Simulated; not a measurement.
Reactions of `C[O][Mg][SH]`.

Computed with an electronic-structure code on PBE0-D4/def2-TZVP structures; ΔE is electronic, products minus reactants. CCSD(T)/CBS adds triple-zeta CCSD(T) − MP2 to the extrapolated MP2 energy (def2 sets, frozen cores). This one scheme is used for every species. Open shells (•) are unrestricted, without spin–orbit coupling. For Br, Mg outer-core shells are correlated without core-valence functions, which leaves a few kJ/mol of doubt a bond. Scalar relativity is left out up to krypton. Each species was taken in one conformer, which may not be the lowest.

| reaction | MP2/CBS(def2) (kcal/mol) |
| --- | --- |
| `C[O][Mg][SH]` → `[Mg][SH]`• + `C[O]`• | 111.7 |
| `C[O][Mg][SH]` + CH₃SH → `C[S][Mg][SH]` + CH₃OH | 1.6 |
| `C[O][Mg][SH]` + H₂ → `C[O][MgH]` + H₂S | 29.8 |
| `C[O][Mg][SH]` + H₂O → `C[O][Mg][OH]` + H₂S | 3.8 |
| `C[O][Mg][SH]` + HBr → `C[O][Mg][Br]` + H₂S | -18.5 |
| `C[O][Mg][SH]` + HCl → `C[O][Mg][Cl]` + H₂S | -16.1 |
| `C[O][Mg][SH]` → `[MgH][SH]` + `C=O` | 58.4 |
| `C[O][Mg][SH]` + H₂O → `[OH][Mg][SH]` + CH₃OH | 0.4 |
| `C[O][Mg][SH]` → `C[O][Mg]`• + `[SH]`• | 90.7 |
| `C[O][Mg][SH]` + NH₃ → `[NH2][Mg][SH]` + CH₃OH | 15.5 |

(1) Give the CCSD(T)/CBS values in the same order. (An estimate is asked.)

Largest T1 diagnostic: 0.019, for `C[O]`•.

Answers

(1) Computed: 103.6, 1.3, 27.2, 4.3, -18.2, -16.0, 54.7, 0.4, 88.5, 15.0 kcal/mol.

Wall times of runs on species here (2 to 8 atoms): PBE0-D4/def2-TZVP relaxation (22 runs), 0.15 s to 1.9 min each; PBE0-D4/def2-TZVP vibrational analysis (21 runs), 0.15 s to 2.1 min each. They ran on 2 to 4 threads of AMD EPYC 7R13 or Intel Xeon 6975P-C (where recorded). Some hosts were shared, so the times are rough. The program was a development build.
